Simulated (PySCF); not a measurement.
The aim was a calculation of HS2, charge -1, singlet, geometry from GFN2-xTB (a state made from the parent by changing its charge) (in this run its highest filled SCF level lies above zero, so its values depend strongly on the basis, on diffuse functions most of all) with M06/cc-pVTZ in PySCF.

PySCF was given this input:
```python
from pyscf import gto, scf, dft

mol = gto.Mole()
mol.atom = '''
    S     0.948766   -0.464055   -0.020366
    S    -0.842986    0.498437    0.018662
    H    -1.692474   -0.550123    0.027260
'''
mol.basis = 'cc-pvtz'
mol.charge = -1
mol.spin = 0
mol.verbose = 5
mol.build()

mf = dft.RKS(mol)
mf.xc = 'm06'
mf.disp = 'd3-bj'
mf.kernel()
```

What the program printed (banner, timings and long lists left out):

```
diis_space = 8
diis_damp = 0
SCF conv_tol = 1e-09
SCF conv_tol_grad = None
SCF max_cycles = 50
direct_scf = True
direct_scf_tol = 1e-13
XC library pyscf.dft.libxc version 7.1.2
    S. Lehtola, C. Steigemann, M. J. T. Oliveira, and M. A. L. Marques,  SoftwareX 7, 1–5 (2018)
XC functionals = m06
    Y. Zhao and D. G. Truhlar,  Theor. Chem. Acc. 120, 215 (2008)
    Y. Zhao and D. G. Truhlar,  Theor. Chem. Acc. 120, 215 (2008)
radial grids:
    Treutler-Ahlrichs [JCP 102, 346 (1995); DOI:10.1063/1.469408] (M4) radial grids

becke partition: Becke, JCP 88, 2547 (1988); DOI:10.1063/1.454033
pruning grids: <function nwchem_prune>
grids dens level: 3
symmetrized grids: False
atomic radii adjust function: <function treutler_atomic_radii_adjust>
small_rho_cutoff = 0
Set gradient conv threshold to 3.16228e-05
Initial guess from minao.
atom S rad-grids = 80, ang-grids = [ 50  50  50  50  50  50  50  50  50  50  50  50  50  50  50  50  50  50
  50  50  50  50  50  50  86  86  86  86  86  86  86  86  86  86  86  86
  86 350 350 350 350 350 350 350 350 350 434 434 434 434 434 434 434 434
 434 434 434 434 434 434 434 434 434 434 350 350 350 350 350 350 350 350
 350 350 350 350 350 350 350 350]
atom H rad-grids = 50, ang-grids = [ 50  50  50  50  50  50  50  50  50  50  50  50  50  50  50  86  86  86
  86 266 266 266 266 266 302 302 302 302 302 302 302 302 302 302 302 302
 302 266 266 266 266 266 266 266 266 266 266 266 266 266]
tot_boxes 1287, boxes in each direction [11  9  7]
Padding 0 grids
tot grids = 47568
nelec by numeric integration = 32.996038868046114
E1 = -1251.3720283275006  E2 = 378.2771779267045  Ecoul = 429.9276211267457  Exc = -51.65044320004118
Traceback (most recent call last):
  File "input.py", line 18, in <module>
    mf.kernel()
  File "<string>", line 2, in kernel
  File "site-packages/pyscf/scf/hf.py", line 2099, in scf
  File "site-packages/pyscf/scf/hf.py", line 133, in kernel
  File "site-packages/pyscf/scf/hf.py", line 311, in energy_tot
  File "site-packages/pyscf/scf/dispersion.py", line 256, in check_disp
ValueError: Unknown dispersion version d3-bj.
```

Problem. What went wrong, and how is it mended?

Solution. The dispersion key is misspelt. The program stops before any SCF cycle: `ValueError: Unknown dispersion version d3-bj.`. Mend: drop it, as the mended run does, which gives plain M06 with no dispersion correction. PySCF's spelling of the key is d3bj, but M06 is normally paired with zero-damped D3 (d3zero), not with BJ damping.
```diff
 mf.xc = 'm06'
-mf.disp = 'd3-bj'
 mf.kernel()
```
The mended run converges to -797.01981 Eh.
